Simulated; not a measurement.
System: NH4, charge 0, doublet.
wB97X-D3(BJ)/def2-SVP geometry:
```
N
H 1 1.0311
H 1 1.0311 2 102.76
H 1 1.3352 2 98.65 3 100.97
H 4 0.8922 1 156.20 2 -52.21
```
Charge 0, spin multiplicity 2.

Hartree-Fock and MP2 correlation energies in hartree. Open shells are spin-unrestricted; no spin-orbit coupling. Correlated methods leave the cores frozen. No relativity. The UHF reference of H4N (saddle point or complex, doublet) is spin-contaminated (<S^2> up to 0.04 over the pure value in the sets run).

| basis | X | E(HF) | E(corr, MP2) |
|---|---|---|---|
| cc-pVTZ | 3 | -56.68139 | -0.23654 |
| cc-pVQZ | 4 | -56.68616 | -0.25245 |
| cc-pV5Z | 5 | -56.68744 | withheld |

Problem. Fit E(corr) = E∞ + A/X³ to X = 3 and 4, predict X = 5, and compare with the run.

Solution. A = (-0.23654 - (-0.25245))/(1/27 - 1/64) = 0.7430; E∞ = -0.25245 - A/64 = -0.26406; at X = 5, E∞ + A/125 = -0.25812. The run gave -0.25856, 0.44 mEh below the prediction. The same form on X = 4 and 5 gives E∞ = -0.26497, 0.91 mEh below the first estimate.
